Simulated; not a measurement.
Computed against measured: atomisation enthalpy at 298 K

8 molecules holding an element from Na to Cl; the atomisation enthalpy at 298 K in kJ/mol, computed less measured. Shapes, held fixed at every level: PBE0-D4/def2-TZVP. Thermal terms are harmonic and unscaled (PBE0-D4/def2-TZVP); the spin-orbit lowering of the free atoms is taken from their spectra. Programs: an electronic-structure code. Measured values: Active Thermochemical Tables, CRC Handbook of Chemistry and Physics, NIST-JANAF tables.

Levels: A = HF/STO-3G; B = HF/def2-SVP; C = HF/def2-TZVPP; D = r2SCAN-D4/def2-TZVPP; E = CCSD(T)/def2-TZVPP.

```
                           molecule  from tabulated heats      A      B     C    D     E
          CHNS (isothiocyanic acid)                  1557   -770   -638  -637  +24   -72
            SOF2 (thionyl fluoride)                  1229  -1424   -773  -630  +64   -40
      SiCl4 (silicon tetrachloride)                  1598   -342   -473  -433  +20   -74
SClO2F (sulfuryl chloride fluoride)                  1533  -2174  -1075  -859  +36  -113
         C2HClF2 (SMILES FC(F)=CCl)                  2247   -696   -715  -736  +63   -45
       C2H4Cl2 (1,1-dichloroethane)                  2676   -309   -741  -753  +16   -71
  Si(CH3)F3 (methyltrifluorosilane)                  3292   -929   -851  -782  +36   -45
           C3H5Cl (2-chloropropene)                  3383   -399   -879  -912   +9   -93
```

(1) Which level does best on this set, which worst, and which err to one side?

Results:

(1) 
```json
{"level": "HF/STO-3G", "kind": "Hartree–Fock", "mean error": "-880.4", "mean absolute error": "880.4", "worst case": "SClO2F"}
{"level": "HF/def2-SVP", "kind": "Hartree–Fock", "mean error": "-768.1", "mean absolute error": "768.1", "worst case": "SClO2F"}
{"level": "HF/def2-TZVPP", "kind": "Hartree–Fock", "mean error": "-717.8", "mean absolute error": "717.8", "worst case": "C3H5Cl"}
{"level": "r2SCAN-D4/def2-TZVPP", "kind": "meta-GGA", "mean error": "+33.5", "mean absolute error": "33.5", "worst case": "SOF2"}
{"level": "CCSD(T)/def2-TZVPP", "kind": "coupled cluster or CI", "mean error": "-69.1", "mean absolute error": "69.1", "worst case": "SClO2F"}
```

On this set r2SCAN-D4/def2-TZVPP has the smallest mean absolute error and HF/STO-3G the largest. Without SClO2F the largest would be that of HF/def2-SVP. HF/STO-3G is too low in 8 of 8; HF/def2-SVP is too low in 8 of 8; HF/def2-TZVPP is too low in 8 of 8; r2SCAN-D4/def2-TZVPP is too high in 8 of 8; CCSD(T)/def2-TZVPP is too low in 8 of 8. The heats of C3H5Cl (2-chloropropene) come from older tables and can be uncertain by 10 kJ/mol or more. Heats of the atoms come from ATcT where it has them. The levels differ in basis as well as in method. The tabulated values of SOF2, SClO2F, C2HClF2, Si(CH3)F3 are in doubt (older tables, estimates, or at odds with other calculations) and kept here. Over the 4 molecules whose values aren't doubted the mean absolute errors are A 455.0; B 682.8; C 683.8; D 17.2; E 77.5. Where a negative error exceeds the measured value, the molecule comes out unbound. Hartree–Fock lacks correlation and underbinds. Correlated wave functions converge slowly with the basis. The set is small.

Cost: 77 timed runs behind this took 0.02 s to 2 min of wall time each (median 0.46 s), on 1 to 4 threads of various AMD EPYC, Arm Neoverse and Intel Xeon processors (where recorded). Of these: CCSD(T)/def2-SVP single point (8 runs), 0.7 to 2.7 s each on 2 to 4 threads; r2SCAN-D4/def2-TZVPP single point (8 runs), 1.7 to 6 s each on 2 to 4 threads; CCSD(T)/def2-TZVPP single point (8 runs), 5.5 to 77 s each on 2 to 4 threads; PBE0-D4/def2-TZVP vibrational analysis (8 runs), 13 s to 2 min each on 2 to 4 threads. Launch command of the longest: `dft run in.yaml --threads 2 --pin off --events-out ev --progress --plain --max-ram 4352MiB`. The times give a sense of scale, and aren't a controlled comparison. Some hosts were shared, so the times are rough. The program was a development build.
